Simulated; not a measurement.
Species: Hs I. Configuration: [Rn] 5f14 6d6 7s2.

Calculated with a radial shooting solver on a logarithmic mesh with Libxc functionals: scalar-relativistic Kohn-Sham, PBEsol, spin-polarised, spherical densities, finite nucleus; open shells are filled with parallel spins first (spin-orbit coupling, left out, can overturn this in heavy ions); Fermi nuclear charge, rms radius 5.97 fm (estimated from 0.836 A^(1/3) + 0.57 fm); hard spherical wall at 2 bohr.

Energy parts (eV):
part                       energy
total                 -1156296.96
kinetic                1488136.38
electron-nucleus      -3052533.51
Hartree                 425320.31
exchange-correlation    -17220.14

Orbitals (lengths in bohr, moments of r in powers of bohr; r(90%) holds 90 % of the orbital's charge):
| orbital | occ. | eigenvalue (eV) | <1/r> | r(90%) | <r^4> |
|---|---|---|---|---|---|
| 1s up | 1 | -173982.1 | 170.5 | 0.0199 | 7.850e-08 |
| 1s down | 1 | -173982.1 | 170.5 | 0.0199 | 7.850e-08 |
| 2s up | 1 | -34719.70 | 40.29 | 0.0696 | 9.803e-06 |
| 2s down | 1 | -34719.37 | 40.29 | 0.0696 | 9.803e-06 |
| 2p up | 3 | -26738.11 | 29.84 | 0.0717 | 0.00001108 |
| 2p down | 3 | -26737.80 | 29.84 | 0.0717 | 0.00001108 |
| 3s up | 1 | -9143.339 | 14.49 | 0.169 | 0.0003471 |
| 3s down | 1 | -9143.185 | 14.49 | 0.169 | 0.0003471 |
| 3p up | 3 | -7001.491 | 11.65 | 0.185 | 0.0004878 |
| 3p down | 3 | -7001.333 | 11.65 | 0.185 | 0.0004878 |
| 3d up | 5 | -5595.454 | 10.55 | 0.175 | 0.0003894 |
| 3d down | 5 | -5595.203 | 10.55 | 0.175 | 0.0003894 |
| 4s up | 1 | -2493.141 | 6.348 | 0.350 | 0.006549 |
| 4s down | 1 | -2492.852 | 6.348 | 0.350 | 0.006548 |
| 4p up | 3 | -1799.202 | 5.263 | 0.392 | 0.01023 |
| 4p down | 3 | -1798.935 | 5.263 | 0.392 | 0.01022 |
| 4d up | 5 | -1264.003 | 4.722 | 0.414 | 0.01247 |
| 4d down | 5 | -1263.689 | 4.722 | 0.414 | 0.01247 |
| 4f up | 7 | -751.4733 | 4.371 | 0.409 | 0.01173 |
| 4f down | 7 | -751.1680 | 4.371 | 0.409 | 0.01172 |
| 5s up | 1 | -561.7101 | 2.982 | 0.688 | 0.09921 |
| 5s down | 1 | -561.0198 | 2.982 | 0.688 | 0.09926 |
| 5p up | 3 | -334.5884 | 2.464 | 0.799 | 0.1798 |
| 5p down | 3 | -333.9702 | 2.464 | 0.799 | 0.1796 |
| 5d up | 5 | -145.2988 | 2.077 | 0.936 | 0.3333 |
| 5d down | 5 | -144.6839 | 2.078 | 0.934 | 0.3310 |
| 5f up | 7 | 26.0664 | 1.582 | 1.25 | 0.9121 |
| 5f down | 7 | 27.1470 | 1.592 | 1.24 | 0.8885 |
| 6s up | 1 | -41.7538 | 1.300 | 1.42 | 1.724 |
| 6s down | 1 | -39.8316 | 1.309 | 1.42 | 1.698 |
| 6p up | 3 | 17.5166 | 1.106 | 1.56 | 2.645 |
| 6p down | 3 | 20.2558 | 1.112 | 1.56 | 2.621 |
| 6d up | 5 | 78.4340 | 1.038 | 1.64 | 3.437 |
| 6d down | 1 | 81.5557 | 1.040 | 1.64 | 3.425 |
| 6f up | 0 | 154.0702 | 1.137 | 1.69 | 3.799 |
| 6f down | 0 | 156.9456 | 1.130 | 1.69 | 3.814 |
| 7s up | 1 | 135.1304 | 1.168 | 1.72 | 4.127 |
| 7s down | 1 | 137.5530 | 1.163 | 1.72 | 4.146 |
| 7p up | 0 | 200.9862 | 1.207 | 1.74 | 4.058 |
| 7p down | 0 | 203.1151 | 1.206 | 1.74 | 4.074 |
| 7d up | 0 | 276.9854 | 1.252 | 1.75 | 3.899 |
| 7d down | 0 | 279.0536 | 1.252 | 1.75 | 3.906 |

The highest occupied level is 7s down at 137.55 eV. The spin density at the nucleus is -98.9 e/bohr^3 (1s -2.8, 2s -21.2, 3s 6.4, 4s 12.8, 5s 0.9, 6s -163.3, 7s 68.3). Summed over all electrons, <r^2> = 45.68 bohr^2, which gives a Langevin (diamagnetic) susceptibility term of -36.2 x 10^-6 cm^3/mol. The density falls to 0.001 e/bohr^3 at r = 1.98 bohr. The pressure on the wall is 32300 GPa. The electron density at the nucleus is 2.818e+07 e/bohr^3 (large components only). Spin moment in Bohr magnetons: 4.

The run behind this took 0.43 s on one thread of Arm Neoverse N1. The host was shared with other jobs.
